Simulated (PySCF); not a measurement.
Molecule: `Brc1ccncc1`, C$_{5}$H$_{4}$BrN.

Structure with atom numbers: `[Br:1][c:2]1[cH:3][cH:4][n:5][cH:6][cH:7]1` (H(Xn): hydrogen on atom n).

Geometry PBE0-D3(BJ)/def2-SVP throughout; GIAO in PySCF 2.14.0 with density-fitted response routines, gas phase, one conformer, non-relativistic; equivalent atoms averaged; functional PBE0.

Q: How do the shifts δ (against HBr, TMS, NH3 at the same level) depend on the basis set? (ppm; last column core-seconds on shared hosts with different chips, so compare them loosely)

A: 
```csv
basis set,functions,Br1,C2,C4/C6,C3/C7,N5,H(C4)/H(C6),H(C3)/H(C7),core-s
STO-3G,52,257.8,125.4,121.1,108.9,264.4,8.63,7.15,3.6
pcSseg-0,87,528.1,156.5,163.5,137.2,382.0,8.99,7.14,7.9
6-31G,89,396.5,142.7,145.1,125.0,328.2,8.85,7.36,7
6-31G*,124,432.7,141.7,143.9,122.5,309.0,8.52,7.11,11
cc-pVDZ,131,509.9,149.4,149.1,127.6,333.0,8.53,7.13,14
def2-SVP,136,529.2,146.9,148.1,125.4,333.1,8.34,7.08,11
pcSseg-1,163,595.5,153.3,156.2,132.8,356.5,8.64,7.35,16
aug-cc-pVDZ,210,500.4,148.6,149.8,126.0,326.5,8.79,7.54,28
def2-TZVP,258,541.0,155.6,156.0,132.3,350.1,8.72,7.46,36
cc-pVTZ,279,540.4,153.3,155.0,131.6,349.3,8.66,7.44,42
pcSseg-2,335,584.2,159.8,160.9,136.8,356.3,8.72,7.51,56
```

Q: Which nucleus moves most, in ppm?

A: Br1 (bromine bonded to C): from 257.8 ppm with STO-3G to 595.5 ppm with pcSseg-1. The smallest spread is 0.46 ppm, at H(C3)/H(C7). Proton shifts span only some 12 ppm, so a few tenths of a ppm matter as much there as several ppm in carbon.

Q: Taking the largest basis, pcSseg-2 (335 functions), as the yardstick, rank the others by their worst heavy-atom deviation.

A: pcSseg-1 11.3 ppm (163 functions), def2-TZVP 43.3 ppm (258 functions), cc-pVTZ 43.8 ppm (279 functions), def2-SVP 55.0 ppm (136 functions), pcSseg-0 56.1 ppm (87 functions), cc-pVDZ 74.3 ppm (131 functions), aug-cc-pVDZ 83.8 ppm (210 functions), 6-31G* 151.6 ppm (124 functions), 6-31G 187.8 ppm (89 functions), STO-3G 326.4 ppm (52 functions).

Relativistic effects, spin–orbit coupling among them, are left out; they matter for Br and for the light atoms bonded to it.

A small basis that lands close on one nucleus may do so by chance; judge by the trend and by all nuclei.
